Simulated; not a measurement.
An input meant for OsCO octafluoroporphyrin (C21H4F8N4OOs) (charge 0, singlet).

```yaml
crystal:
  periodic: [false, false, false]
  atoms:
    - {symbol: F, position_ang: [-2.529040, 4.866140, -0.213803]}
    - {symbol: C, position_ang: [-1.512464, 4.020392, -0.158634]}
    - {symbol: C, position_ang: [-0.173492, 4.291539, -0.158056]}
    - {symbol: F, position_ang: [0.433977, 5.466152, -0.212854]}
    - {symbol: C, position_ang: [0.520577, 3.028480, -0.106148]}
    - {symbol: C, position_ang: [1.904398, 2.874393, -0.107286]}
    - {symbol: C, position_ang: [2.584422, 1.659333, -0.107765]}
    - {symbol: N, position_ang: [2.009471, 0.407704, -0.079253]}
    - {symbol: C, position_ang: [3.025863, -0.521831, -0.109100]}
    - {symbol: C, position_ang: [2.871762, -1.905650, -0.109013]}
    - {symbol: C, position_ang: [1.656788, -2.585748, -0.106918]}
    - {symbol: N, position_ang: [0.405186, -2.010858, -0.078440]}
    - {symbol: C, position_ang: [-0.524255, -3.027379, -0.105762]}
    - {symbol: C, position_ang: [-1.908066, -2.873199, -0.105608]}
    - {symbol: C, position_ang: [-2.588040, -1.658151, -0.104961]}
    - {symbol: N, position_ang: [-2.013075, -0.406581, -0.077603]}
    - {symbol: C, position_ang: [-3.029553, 0.522893, -0.104861]}
    - {symbol: C, position_ang: [-2.875435, 1.906695, -0.106116]}
    - {symbol: C, position_ang: [-1.660458, 2.586802, -0.106557]}
    - {symbol: N, position_ang: [-0.408804, 2.011928, -0.078096]}
    - {symbol: C, position_ang: [-4.292727, -0.171101, -0.154636]}
    - {symbol: F, position_ang: [-5.467432, 0.436369, -0.207485]}
    - {symbol: C, position_ang: [-4.021676, -1.510047, -0.154860]}
    - {symbol: F, position_ang: [-4.867546, -2.526577, -0.208275]}
    - {symbol: C, position_ang: [0.169756, -4.290472, -0.156881]}
    - {symbol: F, position_ang: [-0.437725, -5.465098, -0.210771]}
    - {symbol: C, position_ang: [1.508746, -4.019358, -0.157419]}
    - {symbol: F, position_ang: [2.525317, -4.865145, -0.211562]}
    - {symbol: C, position_ang: [4.288870, 0.172154, -0.162646]}
    - {symbol: F, position_ang: [5.463378, -0.435363, -0.219459]}
    - {symbol: C, position_ang: [4.017877, 1.511166, -0.161628]}
    - {symbol: F, position_ang: [4.863639, 2.527673, -0.217345]}
    - {symbol: H, position_ang: [2.508517, 3.785093, -0.133661]}
    - {symbol: H, position_ang: [3.782402, -2.509800, -0.136047]}
    - {symbol: H, position_ang: [-2.512337, -3.783848, -0.131020]}
    - {symbol: H, position_ang: [-3.786194, 2.510806, -0.132036]}
    - {symbol: Os, position_ang: [-0.001686, 0.000561, 0.131165]}
    - {symbol: C, position_ang: [-0.002199, 0.000290, 1.927366]}
    - {symbol: O, position_ang: [-0.003243, 0.000142, 3.093936]}
basis:
  gaussian: {orbitals: def2-TZVPP, fitting: {mean_field: def2-universal-jkfit}, final_grid: {core_spheres: 8, valence_spheres: 7, degree: 23}}
hamiltonian: {xc: {name: B3LYP-D3}, dispersion: d3bjatm}
scf: {lower_state_search: full}
```

```sh
$ dft run in.yaml --threads 4 --pin off --events-out ev --progress --plain --max-ram 46080MiB --backend cuda --devices 0, --max-vram 37GiB
```

Problem. Predict how the program answers.

Solution. The input was rejected before any iteration. The method's name isn't one that the program takes here.
```
Error: YAML parse error: error: line 45 column 19: hamiltonian.xc: no functional is named "B3LYP-D3"; the names, which are not case-sensitive, are SVWN5, SPW92, PBE, PBE0, PBEsol, revPBE, revPBE0, RPBE, rPW86-PBE, HSE06, wPBEh, LC-wPBE, HISS, HF, BLYP, B3LYP, B3LYP5, BHLYP, CAM-B3LYP, r2SCAN, r2SCANh, r2SCAN0, r2SCAN50, B97, wB97, wB97X, wB97X-V, B97M-V, wB97M-V, B2PLYP, B2GP-PLYP, PBE0-DH, PBE-QIDH
43 | basis:
44 |   gaussian: {orbitals: def2-TZVPP, fitting: {mean_field: def2-universal-jkfit}, fin…
45 | hamiltonian: {xc: {name: B3LYP-D3}, dispersion: d3bjatm}
46 | scf: {lower_state_search: full}
```

Cost: the run behind this (39 atoms in its input) lasted 0.05 s of wall time on one NVIDIA H100 GPU, with 4 threads of AMD EPYC 7R13. The host and GPU were shared, so the time is rough. The program was a development build.
